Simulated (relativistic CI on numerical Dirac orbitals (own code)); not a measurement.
**Slater and spin-orbit integrals, Db31+**

Computed by Dirac-Coulomb-Breit CI, separate exchange-only KLI orbitals for each configuration, a model potential for QED, unscaled Slater integrals (own radial code, finite nucleus).

Slater integrals F^k, G^k are unscaled and averaged over j, outside the closed core [Kr] 4d10 4f14; ζ comes from projecting the Hamiltonian with its Breit term on Σ l·s of the shell.

- 5s2 5p6 5d6: F^2(5d,5d) = 173790, F^4(5d,5d) = 120380, ζ(5d) = 82133 cm⁻¹; <r>(5d) = 0.5979, <r^2>(5d) = 0.402 (bohr units).
- 5s2 5p6 5d5 5f: F^2(5d,5d) = 173830, F^4(5d,5d) = 120400, ζ(5d) = 82343, F^2(5d,5f) = 164960, F^4(5d,5f) = 113010, G^1(5d,5f) = 203880, G^3(5d,5f) = 131460, G^5(5d,5f) = 96366, ζ(5f) = 14191 cm⁻¹; <r>(5d) = 0.5977, <r^2>(5d) = 0.4017, <r>(5f) = 0.64, <r^2>(5f) = 0.4642 (bohr units).
- 5s2 5p5 5d7: ζ(5p) = 830210, F^2(5d,5d) = 173870, F^4(5d,5d) = 120440, F^2(5p,5d) = 179270, G^1(5p,5d) = 220660, G^3(5p,5d) = 141250, ζ(5d) = 82454 cm⁻¹; <r>(5p) = 0.5466, <r^2>(5p) = 0.3351, <r>(5d) = 0.5976, <r^2>(5d) = 0.4016 (bohr units).

Q: Give the Racah parameters of the d shell in 5s2 5p6 5d6.

A: B = F²/49 − 5F⁴/441 = 2182 cm⁻¹ and C = 35F⁴/441 = 9554 cm⁻¹.

Averages of the first 10 configurations, taken without configuration mixing, which lowers the lowest level and can move excited configurations by several eV; other configurations of the list can lie among them:

| Configuration | Parity | States | Average energy above the lowest level (eV) |
| --- | --- | --- | --- |
| 5s2 5p6 5d6 | even | 210 | 44.3 |
| 5s2 5p6 5d5 5f | odd | 3528 | 236.3 |
| 5s2 5p5 5d7 | odd | 720 | 262.0 |
| 5s2 5p4 5d8 | even | 675 | 482.2 |
| 5s2 5p6 5d5 6s | even | 504 | 260.3 |
| 5s2 5p6 5d5 5g | even | 4536 | 415.0 |
| 5s 5p6 5d7 | even | 240 | 466.0 |
| 5s2 5p6 5d5 6p | odd | 1512 | 346.8 |
| 5s2 5p6 5d4 5f 6s | odd | 5880 | 453.7 |
| 5s2 5p6 5d4 6s2 | even | 210 | 480.4 |

Run time: the calculation behind this took 3.7 s of wall time on one thread (processor not recorded).
